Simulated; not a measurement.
Consider the substitution at a C–B bond: `NBCF` + `[OH][AlH][OH]` → `[OH][AlH][O]CF` + `BN`.

Gas-phase electronic energies from the program, PBE0-D4/def2-TZVP geometries. CBS: MP2 limit from def2 TZ/QZ plus the TZ coupled-cluster correction, frozen cores. This one scheme is used for every species. Each species was taken in one conformer, which may not be the lowest.

```tsv
species	CCSD(T)/CBS(def2) energy (Eh)
`NBCF`	-220.38912
`[OH][AlH][OH]`	-394.28161
`[OH][AlH][O]CF`	-532.71702
`BN`	-81.93499
```

(1) Work out ΔE.

Largest T1 diagnostic among the species: 0.013.

Results:

(1) ΔE = (-532.71702) + (-81.93499) − (-220.38912) − (-394.28161) = 0.01872 Eh = +11.7 kcal/mol.

In def2-TZVPP, CCSD(T) changes the Hartree–Fock value by +2.8 kcal/mol (the triples alone add −0.0 kcal/mol) and MP2 changes it by +3.8 kcal/mol. At CCSD(T), def2-SVP lies −5.9 kcal/mol from the extrapolated value and def2-TZVPP −1.4 kcal/mol.

Wall-clock times of runs on species here: PBE0-D4/def2-TZVP vibrational analysis (4 runs), 9 s to 2.4 min each. They ran on 2 to 4 threads of various Arm Neoverse and Intel Xeon processors (where recorded). Some shared hosts; development build.
